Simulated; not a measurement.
Reactions of silicon tetrafluoride.

Gas-phase electronic energies from the program, PBE0-D4/def2-TZVP geometries. CCSD(T)/CBS adds triple-zeta CCSD(T) − MP2 to the extrapolated MP2 energy (def2 sets, frozen cores). This one scheme is used for every species, atoms too. Functionals use def2-TZVPP. Open shells (•) are unrestricted, without spin–orbit coupling. Spin–orbit coupling would lower the free atoms: a little for F, Si. For Br, Ga, Ge outer-core shells are correlated without core-valence functions, so the limit isn't a true one: a few kJ/mol of doubt a bond, and 10 to 20 or more in all where bonds break to atoms. Scalar relativity is left out up to krypton. One conformer a species, not always the lowest.

```json
{"reaction": "`F[Si](F)(F)F` + `[SH][Ga]([SH])[Br]` → `F[Si](F)(F)Br` + `[F][Ga]([SH])[SH]`", "CCSD(T)/CBS(def2) (eV)": "1.16"}
{"reaction": "`F[Si](F)(F)F` → 4 F• + Si•", "CCSD(T)/CBS(def2) (eV)": "24.92"}
{"reaction": "`F[Si](F)(F)F` + `F[Si](F)(F)S` → `F[Si](F)(F)S[Si](F)(F)F` + H–F", "CCSD(T)/CBS(def2) (eV)": "?"}
{"reaction": "`F[Si](F)(F)F` + `N[SiH](O)O` → `O[SiH](O)N[Si](F)(F)F` + H–F", "CCSD(T)/CBS(def2) (eV)": "0.60"}
{"reaction": "`F[Si](F)(F)F` + H₂ → `F[SiH](F)F` + H–F", "CCSD(T)/CBS(def2) (eV)": "1.28"}
{"reaction": "`F[Si](F)(F)F` + `C=C([SiH3])BC` → `CB[Si](F)(F)F` + `C=C(F)[SiH3]`", "CCSD(T)/CBS(def2) (eV)": "2.83"}
{"reaction": "`F[Si](F)(F)F` + `N=C=O` → `O=C=N[Si](F)(F)F` + H–F", "CCSD(T)/CBS(def2) (eV)": "?"}
{"reaction": "`F[Si](F)(F)F` + `C=CS` → `C=CS[Si](F)(F)F` + H–F", "CCSD(T)/CBS(def2) (eV)": "0.95"}
{"reaction": "`F[Si](F)(F)F` + `C[O][GeH]([F])[F]` → `CO[Si](F)(F)F` + `[F][GeH]([F])[F]`", "CCSD(T)/CBS(def2) (eV)": "?"}
{"reaction": "`F[Si](F)(F)F` + `F[SiH2]F` → `F[SiH](F)[Si](F)(F)F` + H–F", "CCSD(T)/CBS(def2) (eV)": "1.85"}
```

Task: Fill in the missing values. (An estimate is asked.)

Result: The calculation gave: `F[Si](F)(F)F` + `F[Si](F)(F)S` → `F[Si](F)(F)S[Si](F)(F)F` + H–F: +0.98 eV; `F[Si](F)(F)F` + `N=C=O` → `O=C=N[Si](F)(F)F` + H–F: +0.48 eV; `F[Si](F)(F)F` + `C[O][GeH]([F])[F]` → `CO[Si](F)(F)F` + `[F][GeH]([F])[F]`: +0.17 eV.

Largest T1 diagnostic: 0.018, for `N=C=O`.

Wall-clock times of runs on species here (2 to 14 atoms): PBE0-D4/def2-TZVPP single point (23 runs), 0.05 to 7.5 s each on 2 to 4 threads, plus one NVIDIA H100 GPU for 3 of the runs; PBE0-D4/def2-TZVP vibrational analysis (20 runs), 0.15 s to 4.2 min each on 2 to 4 threads, plus one NVIDIA H100 GPU for 2 of the runs. They ran on various AMD EPYC, Arm Neoverse and Intel Xeon processors (where recorded). Some hosts and some GPUs were shared, so the times are rough. The program was a development build.
